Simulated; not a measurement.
Calculated with an electronic-structure code (gas phase, PBE0-D4/def2-TZVP geometries, no zero-point term in ΔE). CBS: MP2 limit from def2 TZ/QZ plus the TZ coupled-cluster correction, frozen cores. This one scheme is used for every species. DFT in def2-TZVPP. B3LYP here is the variant with VWN-RPA as its local correlation; programs differ in this. One conformer a species, not always the lowest.

`BSC(=C)[SiH3]` + `OB(Cl)Cl` → `[SiH3]OB(Cl)Cl` + `BSC=C`  (ligand exchange at the Si–C bond)

Is it downhill or uphill in electronic energy at CCSD(T)/CBS, and by how much? (Estimate.)

The calculation gave: Downhill: ΔE = -86.7 kJ/mol.

What do these levels give: B3LYP-D4, B2PLYP, r2SCAN, CCSD(T)/def2-TZVPP, HF/def2-QZVPP, CCSD/CBS(def2)? (Best estimate.)

Computed: B3LYP-D4 -89.4, B2PLYP -93.0, r2SCAN -86.1, CCSD(T)/def2-TZVPP -86.4, HF/def2-QZVPP -115.1, CCSD/CBS(def2) -91.2 kJ/mol.

Largest T1 diagnostic among the species: 0.014.

The D4 term adds +6.0 kJ/mol with B3LYP and +3.1 kJ/mol with PBE0; it sums over pairs of atoms, weighted by their polarisabilities, and B3LYP, whose exchange is more repulsive, gets the larger term. From PBE to PBE0 (25 % exact exchange), in def2-TZVPP and without D4, ΔE moves by −4.6 kJ/mol. In def2-TZVPP, CCSD(T) changes the Hartree–Fock value by +27.1 kJ/mol (the triples alone add +4.5 kJ/mol) and MP2 changes it by +27.5 kJ/mol.

Wall times of runs on species here (5 to 12 atoms): PBE0-D4/def2-TZVPP single point (4 runs), 1.8 to 4.2 s each; PBE0-D4/def2-TZVP vibrational analysis (3 runs), 54 s to 1.8 min each. They ran on 2 to 4 threads of various AMD EPYC and Arm Neoverse processors. The hosts were shared, and the program was a development build.
